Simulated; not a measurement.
Reactions of C₂H₆GeOS, SMILES `[CH3][GeH2][O]C=S`.

Program: an electronic-structure code. Geometries: PBE0-D4/def2-TZVP. ΔE: electronic, gas phase. CCSD(T)/CBS is the MP2 limit (def2-TZVPP, def2-QZVPP) plus CCSD(T) − MP2 in def2-TZVPP, frozen cores. This one scheme is used for every species, atoms too. DFT in def2-TZVPP. No spin–orbit coupling; open shells (•) take unrestricted orbitals. Spin–orbit coupling would lower the free atoms: a little for C, O, S; clearly for Ge. For Ge outer-core shells are correlated without core-valence functions, so the limit isn't a true one: a few kJ/mol of doubt a bond, and 10 to 20 or more in all where bonds break to atoms. Scalar relativity is left out up to krypton. One conformer a species, not always the lowest. Close contacts that the SMILES don't draw, and that count in the energies: S···Ge 2.69 Å in `[OH][GeH]1[CH2]S[CH2]1`; Al···F 1.96 Å in `F[CH](F)[AlH2]`.

| reaction | PBE-D4 (kcal/mol) | PBE0-D4 (kcal/mol) | MP2/CBS(def2) (kcal/mol) | CCSD(T)/CBS(def2) (kcal/mol) |
| --- | --- | --- | --- | --- |
| `[CH3][GeH2][O]C=S` + `C=C(O)NC` → `C[NH][GeH2][CH3]` + `C=C(O)OC=S` | 19.5 | 19.9 | 20.7 | 19.5 |
| `[CH3][GeH2][O]C=S` + H₂ → `[CH3][GeH3]` + `OC=S` | 3.9 | 3.2 | 6.8 | 5.0 |
| `[CH3][GeH2][O]C=S` → `[OH][GeH]1[CH2]S[CH2]1` | -5.5 | -8.8 | -11.7 | -9.1 |
| `[CH3][GeH2][O]C=S` + `C=N` → `C=[N][GeH2][CH3]` + `OC=S` | 7.5 | 7.9 | 8.1 | 8.6 |
| `[CH3][GeH2][O]C=S` + `C#N` → `[CH3][GeH2][C]#N` + `OC=S` | 1.0 | 0.7 | 2.1 | 1.9 |
| `[CH3][GeH2][O]C=S` + `F[CH](F)[AlH2]` → `[CH3][GeH2][CH](F)F` + `[AlH2][O]C=S` | -21.1 | -23.4 | -23.1 | -22.8 |
| `[CH3][GeH2][O]C=S` → `C[O][Ge][S]C` | -22.1 | -21.0 | -19.2 | -19.8 |
| `[CH3][GeH2][O]C=S` → `[CH3][GeH]` + `OC=S` | 46.3 | 49.1 | 52.5 | 48.8 |
| `[CH3][GeH2][O]C=S` → 2 C• + Ge• + 6 H• + O• + S• | 953.1 | 932.4 | 948.4 | 933.7 |
| `[CH3][GeH2][O]C=S` → `COC=S` + `[GeH2]` | 64.0 | 66.7 | 72.9 | 67.3 |

Largest T1 diagnostic: 0.018, for `[AlH2][O]C=S`.

Wall-clock times of runs on species here (2 to 13 atoms): PBE-D4/def2-TZVPP single point (19 runs), 0.1 to 3.8 s each on 2 to 4 threads; CCSD(T)/def2-QZVPP single point (6 runs), 0.15 to 38 s each on 2 threads, plus one NVIDIA H100 GPU for one of the runs; MP2/def2-QZVPP single point (13 runs), 5.5 to 48 s each on 2 to 4 threads; PBE0-D4/def2-TZVP vibrational analysis (14 runs), 0.15 s to 4.5 min each on 2 to 4 threads. They ran on various AMD EPYC, Arm Neoverse and Intel Xeon processors (where recorded). Some hosts and some GPUs were shared with other jobs. The program was a development build.
